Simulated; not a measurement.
Two members of one family (Oligo(3-methylthiophene), CF3 ends), computed with an electronic-structure code in the gas phase. Binding counts from free atoms in the multiplicity of their measured ground term, without zero-point energy. The structures are stationary points that may keep the symmetry of their start.

First: Cc1cc(-c2sc(C(F)(F)F)cc2C)sc1-c1cc(C)c(C(F)(F)F)s1 (singlet, charge 0, PBE-D4/def2-SVP geometry).

Cartesian coordinates in Å:
```
C 2.617 -0.185 -2.115
C 1.559 0.198 -1.122
C 1.510 1.466 -0.488
C 0.455 1.634 0.412
C 0.130 2.808 1.189
S 1.026 4.284 0.876
C 0.150 5.136 2.107
C 0.410 6.585 2.377
F -0.240 6.986 3.493
F -0.005 7.379 1.358
F 1.732 6.837 2.549
C -0.787 4.327 2.719
C -0.817 2.996 2.210
C -1.751 1.939 2.727
S -0.504 0.169 0.475
C 0.512 -0.640 -0.700
C 0.176 -1.995 -1.076
C -0.918 -2.752 -0.641
C -0.982 -4.062 -1.186
C -2.064 -5.060 -0.887
C 0.086 -4.296 -2.051
C 0.374 -5.556 -2.799
F -0.671 -5.933 -3.582
F 1.458 -5.421 -3.600
F 0.615 -6.603 -1.962
S 1.148 -2.933 -2.189
H 3.317 0.655 -2.287
H 3.213 -1.055 -1.769
H 2.179 -0.467 -3.096
H 2.249 2.257 -0.683
H -1.441 4.685 3.526
H -2.490 1.628 1.957
H -2.318 2.312 3.601
H -1.208 1.022 3.039
H -1.666 -2.359 0.062
H -1.637 -6.046 -0.616
H -2.711 -5.223 -1.773
H -2.705 -4.716 -0.053
```

| level | HOMO (eV) | LUMO (eV) | gap (eV) | binding per atom (eV) |
| --- | --- | --- | --- | --- |
| PBE-D4/def2-SVP | -5.04 | -2.88 | 2.16 | 5.14 |
| PBE0-D4/def2-SVP | -5.94 | -2.38 | 3.57 | 4.99 |

Second: Cc1cc(-c2sc(C(F)(F)F)cc2C)sc1-c1cc(C)c(-c2cc(C)c(C(F)(F)F)s2)s1 (singlet, charge 0, PBE-D4/def2-SVP geometry).

```
atom   x (Å)   y (Å)   z (Å)
  C1   1.093   1.179  -3.820
  C2   1.011  -0.030  -2.933
  C3   1.284  -1.346  -3.385
  C4   1.133  -2.346  -2.421
  C5   1.333  -3.767  -2.582
  S6   1.804  -4.365  -4.163
  C7   1.853  -6.000  -3.587
  C8   2.202  -7.130  -4.501
  F9   1.272  -7.308  -5.474
 F10   2.298  -8.290  -3.813
 F11   3.385  -6.923  -5.134
 C12   1.524  -6.078  -2.247
 C13   1.223  -4.817  -1.654
 C14   0.843  -4.656  -0.210
 S15   0.653  -1.625  -0.899
 C16   0.640  -0.010  -1.577
 C17   0.276   1.105  -0.736
 C18   0.519   2.470  -0.898
 C19   0.029   3.289   0.155
 C20   0.196   4.781   0.180
 C21  -0.607   2.538   1.158
 C22  -1.223   2.947   2.398
 C23  -1.797   2.126   3.374
 C24  -2.328   2.821   4.493
 C25  -2.995   2.165   5.669
 C26  -2.153   4.197   4.356
 C27  -2.553   5.254   5.332
 F28  -2.297   6.494   4.853
 F29  -3.878   5.193   5.630
 F30  -1.892   5.133   6.517
 S31  -1.347   4.626   2.881
 S32  -0.604   0.830   0.753
 H33   1.135   0.882  -4.886
 H34   0.219   1.846  -3.682
 H35   2.002   1.784  -3.611
 H36   1.583  -1.567  -4.420
 H37   1.500  -7.029  -1.698
 H38  -0.171  -4.219  -0.096
 H39   1.544  -3.985   0.330
 H40   0.848  -5.635   0.306
 H41   1.079   2.883  -1.747
 H42   0.755   5.120   1.077
 H43  -0.783   5.306   0.196
 H44   0.749   5.128  -0.714
 H45  -1.829   1.031   3.280
 H46  -2.530   2.488   6.623
 H47  -2.929   1.064   5.603
 H48  -4.067   2.446   5.726
```

Problem. What does the change do? Estimate second minus first.

Solution. 
| level | Δ HOMO (eV) | Δ LUMO (eV) | Δ gap (eV) | Δ binding per atom (eV) |
| --- | --- | --- | --- | --- |
| PBE-D4/def2-SVP | 0.24 | -0.05 | -0.28 | 0.02 |
| PBE0-D4/def2-SVP | 0.30 | -0.07 | -0.37 | 0.03 |

Wall time of the runs with 38 to 48 atoms in the input: PBE-D4/def2-SVP single point (5 runs), 4 to 7 s each; PBE0-D4/def2-SVP single point (5 runs), 4.9 to 12 s each; PBE-D4/def2-SVP relaxation (2 runs), 17 to 19 s each. They ran on one NVIDIA H100 GPU, with 2 threads of AMD EPYC 7R13. Launch command of the longest: `dft run in.yaml --threads 2 --pin off --events-out ev --progress --plain --max-ram 22528MiB --backend cuda --devices 0, --max-vram 18GiB`. This isn't a like-for-like benchmark. The hosts and some GPUs were shared, so the times are rough. The program was a development build.
